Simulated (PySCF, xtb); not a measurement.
C₃H₂F₂O₂, SMILES C=C1OC(F)(F)O1.

Coordinates come from a TPSSh-D3(BJ)/def2-SVP optimisation. This is a generated structure with no PubChem entry under its InChIKey; it may be hypothetical.

The numbers are results of C-PCM-B3LYP/def2-SVP in PySCF, not measurements.

The values are the electrostatic part of the solvation free energy, E(continuum) − E(gas) at the gas-phase geometry, in a cavity of scaled van der Waals radii (PySCF's table); cavitation and dispersion terms are not included. In vacuum the orbital gap is 7.69 eV. The dipole moment in vacuum is 1.20 D.

Computed values in water (ε = 78.36), ethylethanoate (ε = 5.99), n-hexane (ε = 1.88):
| solvent | ε | ΔG(elec) (kcal/mol) | dipole (D) | gap (eV) |
|---|---|---|---|---|
| water | 78.36 | -2.1 | 1.51 | 7.70 |
| ethylethanoate | 5.99 | -1.8 | 1.45 | 7.70 |
| n-hexane | 1.88 | -1.0 | 1.33 | 7.69 |

For comparison, GFN2-xTB/ALPB(water) (xtb, at the GFN2-xTB geometry, all terms of that model) gives -1.4 kcal/mol.
